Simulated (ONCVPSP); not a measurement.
## Pseudopotential generation for Pm: ONCV, PBE, scalar-relativistic.

promethium (Pm), optimised norm-conserving Vanderbilt (ONCV), made with ONCVPSP 4.0.1 (PBE, scalar-relativistic). Core [Kr] 4d10, reference 4f5 5s2 5p6 5d0.5 6s1.5. Waves: 5s+6s: rc 2.40 bohr, ncon 4, nbas 8, qcut 4.6 1/bohr, 2 projectors; 5p: rc 2.05 bohr, ncon 4, nbas 9, qcut 5.2 1/bohr, 3 projectors, debl 3.8 Ha; 5d: rc 3.35 bohr, ncon 3, nbas 8, qcut 3.7 1/bohr, 3 projectors, debl 0.8 Ha; 4f: rc 1.50 bohr, ncon 3, nbas 8, qcut 13.1 1/bohr, 3 projectors, debl 3.3 Ha. Local part: polynomial inside 1.20 bohr (lpopt 4, dvloc0 -1 Ha). Core correction: Teter function fitted to the true core (icmod 2), fcfact 0.45.

All-electron outer shells of the reference configuration (PBE, scalar-relativistic, ld1.x):

```csv
shell,level (eV),outermost node (bohr),outermost maximum (bohr)
4d,-122.18,0.29,0.60
5s,-41.23,0.70,1.29
5p,-22.07,0.75,1.46
6s,-3.32,1.74,3.77
4f,-1.56,–,0.64
5d,-1.46,0.86,2.23
```

(1) Does this generation succeed?

Answers

(1) No. ONCVPSP 4.0.1 stopped with "sratom123: lschfb convergence ERROR n,l,iter= 4 3 4": the all-electron bound-state solver failed for one shell.

Timing: the ONCVPSP run behind this lasted 0.04 s of wall time on one thread (processor not recorded).
